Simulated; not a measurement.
# Four-centre ligand exchange

Start structure (C₂H₁₁AsSi, singlet), relaxed at PBE0-D4/def2-TZVP:

```
15
angstrom
Si -0.3586 -0.6377 -1.0948
C 1.2318 -1.4200 -0.4959
H -0.9031 -1.4252 -2.2387
H -1.3809 -0.6913 -0.0077
C -0.0982 1.1383 -1.6214
H -1.7757 1.3052 2.3214
As -0.3160 0.9273 2.5123
H 1.0678 -2.4519 -0.1772
H 1.6393 -0.8626 0.3512
H 1.9832 -1.4276 -1.2895
H 0.6217 1.1986 -2.4415
H 0.2850 1.7328 -0.7884
H -1.0335 1.5900 -1.9600
H -0.2872 1.4896 3.9267
H -0.6755 -0.4655 3.0035
```

The step: C₂H₈Si (C[SiH2]C) + AsH₃ → CH₇AsSi ([CH3][SiH2][AsH2]) + CH₄; bonds formed: Si1–As7, C2–H6; bonds broken: Si1–C2, H6–As7. Basis: def2-TZVPP and def2-QZVPP; cores frozen in the correlated methods. Filled d shells of the heavier atoms are correlated. The def2 sets are not built for correlating such inner shells, so the correlated values are less sure here. Extrapolation: Hartree–Fock as exp(−7.88 √X), correlation as X^−2.97. Energies below are by CCSD(T) at an estimated basis limit (MP2 extrapolated from triple and quadruple zeta, plus CCSD(T) − MP2 in triple zeta).

Problem. What are the electronic barrier and the energy of the step, from the start structure to the end structure? (Judge from chemistry; the value comes from the calculation.)

Solution. By the calculation: Barrier 276.1 kJ/mol; step energy -35.0 kJ/mol (downhill); reverse barrier, their difference, 311.1 kJ/mol. Barrier and step energy count from the start structure, the reverse barrier from the end structure.

The saddle point: One imaginary mode of 1067i cm⁻¹.
```json
{"pair": "Si1–As7", "start (Å)": "3.93", "saddle (Å)": "2.80", "end (Å)": "2.37"}
{"pair": "C2–H6", "start (Å)": "4.94", "saddle (Å)": "1.32", "end (Å)": "1.09"}
{"pair": "Si1–C2", "start (Å)": "1.87", "saddle (Å)": "2.17", "end (Å)": "4.14"}
{"pair": "H6–As7", "start (Å)": "1.52", "saddle (Å)": "2.07", "end (Å)": "3.98"}
```

Zero-point energy (harmonic, PBE0-D4): ZPE is 296.4 kJ/mol at the start and 293.9 kJ/mol at the saddle, so the barrier goes from 276.1 to 273.7 kJ/mol.

No T1 diagnostic of these runs exceeds 0.012.

Labels in which every atom is bracketed show which atoms are joined, not bond orders.

For scale, one of the runs: CCSD(T)/def2-TZVPP, 306 basis functions, launched by `dft run in.yaml --threads 8 --pin off --events-out ev --progress --plain --max-ram 19148MiB`. Time: 4.9 min of wall clock on 8 CPU threads of an Arm Neoverse V2; the host was shared. Peak host memory: 10 GiB.
